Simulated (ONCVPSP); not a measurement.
**Building the ONCV potential for Pu (Z = 94) (PBE, fully relativistic).**

plutonium, optimised norm-conserving Vanderbilt (ONCV), made with ONCVPSP 4.0.1 (PBE, fully relativistic). Core [Xe] 4f14 5d10, reference 5f6 6s2 6p6 7s2. Waves: 6s+7s: rc 2.00 bohr, ncon 5, nbas 9, qcut 6.4 1/bohr, 2 projectors; 6p: rc 1.90 bohr, ncon 5, nbas 8, qcut 5.2 1/bohr, 2 projectors, debl 3 Ha; d scattering state at 0.02 Ha: rc 1.70 bohr, ncon 3, nbas 8, qcut 6.6 1/bohr, 2 projectors, debl 3.8 Ha; 5f: rc 1.45 bohr, ncon 5, nbas 10, qcut 12.8 1/bohr, 1 projector. Local part: polynomial inside 1.25 bohr (lpopt 1, dvloc0 0 Ha). Core correction: polynomial model core, fcfact 0.75.

Open shells are filled in proportion to 2j + 1.

All-electron outer shells of the reference configuration (PBE, scalar-relativistic, ld1.x):

| shell | level (eV) | outermost node (bohr) | outermost maximum (bohr) |
| --- | --- | --- | --- |
| 6s | -49.01 | 0.75 | 1.29 |
| 6p | -22.38 | 0.85 | 1.56 |
| 7s | -3.85 | 1.69 | 3.47 |
| 5f | -1.97 | 0.42 | 0.99 |

(1) Does the generator finish with these settings?

## Answers

(1) No. ONCVPSP 4.0.1 stopped with "ERROR pspot: first pseudo wave function has node, program will stop": the optimised pseudo-wave of the first projector has a node, so the radial equation cannot be inverted for a potential. It happened in the s channel.

The ONCVPSP run behind this lasted 0.32 s of wall time on one thread (processor not recorded).
